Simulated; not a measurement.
Og I, configuration [Rn] 5f14 6d10 7s2 7p6 (a chosen configuration; the ground configuration is not known). All-electron calculation, Dirac Kohn-Sham, LDA (Slater exchange, Perdew-Wang correlation), spin-unpolarised, spherical densities, finite nucleus; Fermi nuclear charge, rms radius 6.14 fm. Program: a radial shooting solver on a logarithmic mesh with Libxc functionals.

Spin-orbit splittings of the eigenvalues, e(l+1/2) - e(l-1/2), with zeta = 2 splitting/(2l+1) and mean radii in bohr:

shell  occ.  splitting (eV)  zeta (eV)  <r> j=l-1/2  <r> j=l+1/2
2p        6           14760       9838      0.02739      0.04196
3p        6            3602       2401      0.08870       0.1147
3d       10           569.6      227.8      0.09741       0.1042
4p        6            1045      696.6       0.2025       0.2493
4d       10           157.7      63.09       0.2401       0.2520
4f       14           47.22      13.49       0.2307       0.2362
5p        6           312.4      208.2       0.4109       0.4999
5d       10           42.23      16.89       0.5221       0.5470
5f       14           9.812      2.803       0.6062       0.6204
6p        6           74.72      49.82       0.8446        1.055
6d       10           7.004      2.802        1.261        1.344
7p        6           9.164      6.109        2.089        2.969

Time and hardware: the run behind this took 0.24 s (wall time) on one thread (processor not recorded).
